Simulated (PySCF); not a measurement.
Choosing a molecule for a target property.

Each SMILES stands for a single optimised conformer of the isolated species, non-relativistic unless stated. Electronic properties by PySCF.

The conformers computed, where there is a choice (atom-mapped SMILES and torsion angles):
- `[CH3:1][S:2][SiH2:3]/[C:4]([Cl:5])=[CH:6]\[SiH3:7]`: C1–S2–Si3–C4 -44°, S2–Si3–C4–Cl5 115°
- `[SiH3:1]/[CH:2]=[C:3](\[SiH3:4])[O:5][SiH2:6][CH2:7][Cl:8]`: C2–C3–O5–Si6 -1°, C3–O5–Si6–C7 180°, O5–Si6–C7–Cl8 180°
- `[CH3:1][SiH2:2][S:3][C:4](=[C:5]=[O:6])[CH:7]=[O:8]`: C1–Si2–S3–C4 -75°, Si2–S3–C4–C5 178°, S3–C4–C7–O8 2°
- `[CH3:1][SiH2:2][C@H:3]([CH3:4])[SiH2:5][CH2:6][C:7]([F:8])([F:9])[F:10]`: C1–Si2–C3–C4 -175°, Si2–C3–Si5–C6 -70°, C3–Si5–C6–C7 -59°, Si5–C6–C7–F8 -173°
- `[OH:1][SiH2:2][c:3]1[cH:4][cH:5][cH:6][cH:7][n:8]1`: O1–Si2–C3–C4 180°, H–O1–Si2–C3 0°
- `[F:1][CH2:2][CH2:3][C:4]1=[C:5]([F:6])[CH2:7]1`: F1–C2–C3–C4 176°, C2–C3–C4–C5 122°
- `[CH3:1][C:2]#[C:3][CH2:4][CH:5]([F:6])[F:7]`: C3–C4–C5–F6 73°
- `[CH3:1][O:2][SiH2:3][C:4]1=[CH:5][C@@H:6]1[C:7]#[N:8]`: C1–O2–Si3–C4 -63°, O2–Si3–C4–C5 8°
- `[O:1]=[CH:2][O:3]/[CH:4]=[C:5]1\[SiH2:6][CH2:7][S:8]1`: O1–C2–O3–C4 0°, C2–O3–C4–C5 0°
- `[CH3:1][CH2:2][CH2:3][CH2:4][F:5]`: C1–C2–C3–C4 180°, C2–C3–C4–F5 -66°

(1) Wanted: HOMO energy between -7.5 eV and -6.8 eV (PBE0/pcSseg-1) and HOMO–LUMO gap above 6 eV (PBE0/pcSseg-1), at GFN2-xTB geometries. Which candidate meets both?
A. `O=CC(S[SiH2]C)=C=O`
B. `[SiH3]/C=C(\[SiH2]SC)Cl`
C. `C[SiH2][C@H](C)[SiH2]CC(F)(F)F`
D. `[SiH3]/C=C(\[SiH3])O[SiH2]CCl`
E. `O[SiH2]C1=CC=CC=N1`

(2) Wanted: static isotropic polarisability between 70 au and 90 au (CAM-B3LYP/def2-SVPD) and electronic spatial extent ⟨r²⟩ about the centre of nuclear charge above 1070 bohr² (CAM-B3LYP/def2-SVPD), at GFN2-xTB geometries. Which candidate meets both?
A. `CC#CCC(F)F`
B. `FCCC1=C(F)C1`
C. `O=CO/C=C1\[SiH2]CS1`
D. `CO[SiH2]C1=C[C@@H]1C#N`
E. `FCCCC`

## Answers

(1) D. Computed values:
| species | HOMO energy | HOMO–LUMO gap |
| --- | --- | --- |
| C[SiH2][C@H](C)[SiH2]CC(F)(F)F | -8.27 eV | 8.86 eV |
| O[SiH2]C1=CC=CC=N1 | -7.55 eV | 6.44 eV |
| [SiH3]/C=C(\[SiH3])O[SiH2]CCl | -7.41 eV | 6.64 eV |
| [SiH3]/C=C(\[SiH2]SC)Cl | -7.02 eV | 5.53 eV |
| O=CC(S[SiH2]C)=C=O | -6.60 eV | 4.16 eV |

(2) D. Computed values:
| species | static isotropic polarisability | electronic spatial extent ⟨r²⟩ about the centre of nuclear charge |
| --- | --- | --- |
| FCCCC | 51.6 au | 587 bohr² |
| FCCC1=C(F)C1 | 59.2 au | 1055 bohr² |
| CC#CCC(F)F | 61.6 au | 1094 bohr² |
| CO[SiH2]C1=C[C@@H]1C#N | 87.7 au | 1545 bohr² |
| O=CO/C=C1\[SiH2]CS1 | 98.6 au | 1315 bohr² |

Wall time of the runs: PBE0/pcSseg-1 NMR shielding (5 runs, 14 to 23 atoms), 32 s to 1.9 min each; TDDFT CAM-B3LYP/def2-SVPD (5 runs, 13 to 15 atoms), 27 s to 1.8 min each. They ran on one thread of various Arm Neoverse processors (where recorded). Each time covers all that its run computed. Some hosts were shared with other jobs.
